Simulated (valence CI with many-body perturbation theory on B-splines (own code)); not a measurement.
Run record, Hs LXXVI

Calculated by relativistic CI+MBPT: five valence electrons over a frozen Dirac-Fock core [Ar] 3d10, a basis of 6 s, 6 p, 5 d, 3 f, 1 g functions for each j, with the one-electron correlation potential Σ1 (screened to all orders), the two-electron term Σ2, the three-electron term Σ3, Breit, model QED; selected single and double excitations, second order for the rest, scaled by the run's own slope (own B-spline code, finite nucleus).

Command, and the settings that its task file holds:

```sh
python run_cv.py task.json out
```

```
atom Hs  Z=108  mass_number=269  rms_radius_fm=5.9666
core [Ar] 3d10
valence 4s2 4p3
avg = 1
basis = S
breit = 1
cap = 20000
capref = 1200
cscale = 1
de = 0.0
dress = 0
eps = 2e-08
extrap = 1
h = 0.27
hh = 1
l2 = 3
lcore = 6
maxit = 60
n2 = 5
natural = 1
nlev = 30
nno = [3, 3, 3, 2, 1]
nroot = 26
nsp = [3, 3, 2, 1, 0]
pt2 = 1
qed = 1
rpa = 1
s1 = 1
s2 = 1
s3 = 1
screen = 1
tol = 2e-05
whole = 1
```

It took 38 s on 1 thread of Arm Neoverse V2, on a shared host.

Log. The first blocks belong to the next ion, which gives the ionisation energy. Fields: 2J, parity (1 odd), roots, reference size, generating configurations, candidates as configurations/state functions, variational space P, stored matrix elements, Davidson steps; e2 is the range of second-order energies in hartree. The first line gives the box (bohr), its intervals, the orbitals and the steps of their self-consistent field. Window is the range of levels sought, series limit the energy at which the first omitted orbital would enter, core excitation an estimate of the first excitation out of the core, left out the lowest levels not solved, and shifts from estimates the range by which levels moved from their first estimate, all in cm⁻¹.

```
rmax 1.5 intervals 54 orbitals 36 references ['4s2 4p3', '4s2 4p2 4d', '4s 4p4', '4s2 4p2 4f', '4s2 4p 4d2'] scf 3 t 1.0
2J=0 par=0 roots 2 ref 22 generators 5 cand 2465/3814 P 830/1188 nnz 0 it 0
2J=0 par=0 roots 2 ref 22 generators 8 cand 2350/3918 P 1152/1696 nnz 0 it 5
   second order: generators 11 cand 3630/6638 e2 -0.00002 -0.00000
reference levels 591, estimated 119, window 10161405 1/cm; series limit 21505609, core excitation 30634873
2J=3 par=1 roots 5 ref 38 generators 8 cand 6419/55374 P 1014/3998 nnz 1.6e+06 it 5
2J=3 par=1 roots 5 ref 38 generators 22 cand 11073/115557 P 3340/18927 nnz 2.7e+07 it 7
   second order: generators 28 cand 10654/137323 e2 -0.00009 -0.00002
2J=3 par=0 roots 7 ref 91 generators 9 cand 6743/57786 P 983/4000 nnz 1.6e+06 it 5
2J=3 par=0 roots 7 ref 91 generators 23 cand 11758/128657 P 3314/19989 nnz 3e+07 it 9
   second order: generators 36 cand 11396/144268 e2 -0.00017 -0.00004
2J=5 par=0 roots 7 ref 103 generators 8 cand 6507/62946 P 922/3995 nnz 1.7e+06 it 5
2J=5 par=0 roots 7 ref 103 generators 25 cand 12908/176028 P 3122/19993 nnz 3.1e+07 it 9
   second order: generators 36 cand 11903/186593 e2 -0.00029 -0.00010
2J=5 par=1 roots 5 ref 39 generators 6 cand 6004/53340 P 915/3998 nnz 1.6e+06 it 5
2J=5 par=1 roots 5 ref 39 generators 18 cand 10237/128030 P 3232/20000 nnz 3.1e+07 it 5
   second order: generators 33 cand 13066/211277 e2 -0.00012 -0.00005
2J=1 par=1 roots 4 ref 23 generators 7 cand 5383/27688 P 1302/4000 nnz 1.4e+06 it 5
2J=1 par=1 roots 4 ref 23 generators 16 cand 8647/55203 P 3283/12317 nnz 1.1e+07 it 6
   second order: generators 28 cand 10641/79132 e2 -0.00006 -0.00003
2J=7 par=1 roots 3 ref 31 generators 8 cand 7418/78780 P 911/3997 nnz 1.7e+06 it 5
2J=7 par=1 roots 3 ref 31 generators 13 cand 9686/138753 P 2811/19977 nnz 3.4e+07 it 6
   second order: generators 28 cand 13202/225240 e2 -0.00026 -0.00006
2J=1 par=0 roots 5 ref 54 generators 9 cand 7206/40115 P 1343/3993 nnz 1.4e+06 it 5
2J=1 par=0 roots 5 ref 54 generators 19 cand 10221/65861 P 3908/15434 nnz 1.6e+07 it 6
   second order: generators 32 cand 9799/70311 e2 -0.00006 -0.00002
2J=7 par=0 roots 4 ref 88 generators 9 cand 8054/98231 P 835/3990 nnz 1.7e+06 it 5
2J=7 par=0 roots 4 ref 88 generators 16 cand 11171/160991 P 2758/19997 nnz 3.3e+07 it 5
   second order: generators 30 cand 11932/199921 e2 -0.00076 -0.00015
2J=9 par=0 roots 2 ref 62 generators 6 cand 6343/68493 P 940/3980 nnz 1.7e+06 it 4
2J=9 par=0 roots 2 ref 62 generators 11 cand 8777/106777 P 2983/19998 nnz 3.2e+07 it 5
   second order: generators 26 cand 10457/157973 e2 -0.00022 -0.00008
2J=9 par=1 roots 1 ref 16 generators 4 cand 4534/44837 P 853/3986 nnz 2e+06 it 4
2J=9 par=1 roots 1 ref 16 generators 7 cand 6986/76498 P 1847/11983 nnz 1.6e+07 it 5
   second order: generators 12 cand 8449/125393 e2 -0.00010 -0.00010
left out: unestimated 14734519, estimated 11216264, shifts from estimates -79 to 24
operators 1.5
```

The Davidson iterations converged.

The last digits are not significant, and no measured levels were compared; by estimate large intervals hold to a few tenths of a per cent, small ones and those within an open d or f shell to about a per cent.

- Valence energy: -1262.611 hartree
- Ionisation energy: 5977.5 eV (NIST: 5980 ± 100 eV (theoretical))
- Reference configurations for the orbitals: 4s2 4p3, 4s2 4p2 4d, 4s 4p4, 4s2 4p2 4f, 4s2 4p 4d2
- Radial orbitals: 36
- Box radius: 1.508 bohr
- Largest variational space: 20000
- Lowest levels: (4s^2 4p1/2^2 4p3/2) J=3/2 0.0, (4s^2 4p1/2^2 4d3/2) J=3/2 282.6, (4s^2 4p1/2^2 4d5/2) J=5/2 437.9, (4s^2 4p1/2^2 4f5/2) J=5/2 739.4, (4s^2 4p1/2 4p3/2^2) J=3/2 754.1, (4s^2 4p1/2 4p3/2^2) J=5/2 763.7, (4s^2 4p1/2 4p3/2^2) J=1/2 774.5, (4s^2 4p1/2^2 4f7/2) J=7/2 790.1, (4s 4p1/2^2 4p3/2^2) J=5/2 955.4, (4s 4p1/2^2 4p3/2^2) J=1/2 981.6, (4s 4p1/2^2 4p3/2^2) J=3/2 983.1, (4s^2 4p1/2 4p3/2 4d3/2) J=5/2 [a] 1034.3, (4s^2 4p1/2 4p3/2 4d3/2) J=3/2 [a] 1036.1, (4s^2 4p1/2 4p3/2 4d3/2) J=1/2 [a] 1036.1 eV

Levels are named by their leading jj configuration (3d3/2^4 stands for four electrons in 3d with j = 3/2), which in mixed levels can hold well under half, so a name can repeat and another be missing. Letters in brackets count levels of one name in rising energy.
